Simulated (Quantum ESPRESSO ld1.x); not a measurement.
Task: All-electron atom: U2+ in [Rn] 5f4. All-electron calculation, Dirac Kohn-Sham, PBEsol, spin-unpolarised, spherical densities, point nucleus; open shells fill j = l - 1/2 first. Program: ld1.x of Quantum ESPRESSO 7.5. Some entries of the table are withheld. Estimate them.

| orbital | occ. | eigenvalue (eV) | <r> (bohr) |
|---|---|---|---|
| 1s1/2 | 2 | -115807 | 0.01364 |
| 2s1/2 | 2 | -21634.1 | 0.05650 |
| 2p1/2 | 2 | -20857.2 | 0.04577 |
| 2p3/2 | 4 | -17029.2 | 0.05600 |
| 3s1/2 | 2 | -5466.31 | 0.1471 |
| 3p1/2 | 2 | -5114.25 | 0.1383 |
| 3p3/2 | 4 | -4232.27 | 0.1567 |
| 3d3/2 | 4 | -3676.58 | 0.1351 |
| 3d5/2 | 6 | -3497.70 | 0.1405 |
| 4s1/2 | 2 | -1398.27 | 0.3200 |
| 4p1/2 | 2 | -1239.92 | 0.3184 |
| 4p3/2 | 4 | -1009.91 | 0.3550 |
| 4d3/2 | 4 | -758.249 | 0.3517 |
| 4d5/2 | 6 | -715.971 | 0.3627 |
| 4f5/2 | 6 | -385.161 | 0.3521 |
| 4f7/2 | 8 | -374.149 | 0.3576 |
| 5s1/2 | 2 | -316.905 | (1) |
| 5p1/2 | 2 | -255.540 | 0.6953 |
| 5p3/2 | 4 | -201.152 | 0.7751 |
| 5d3/2 | 4 | -111.721 | 0.8711 |
| 5d5/2 | 6 | -103.710 | 0.8999 |
| 6s1/2 | 2 | -57.6767 | 1.489 |
| 6p1/2 | 2 | (2) | 1.671 |
| 6p3/2 | 4 | (3) | 1.910 |
| 5f5/2 | 4 | -13.4505 | 1.529 |
| 5f7/2 | 0 | -12.6865 | 1.583 |

Result: 
(1) 5s1/2 <r> (bohr): 0.6678
(2) 6p1/2 eigenvalue (eV): -40.3316
(3) 6p3/2 eigenvalue (eV): -31.7974

The calculation behind this took 0.92 s on one thread (processor not recorded).
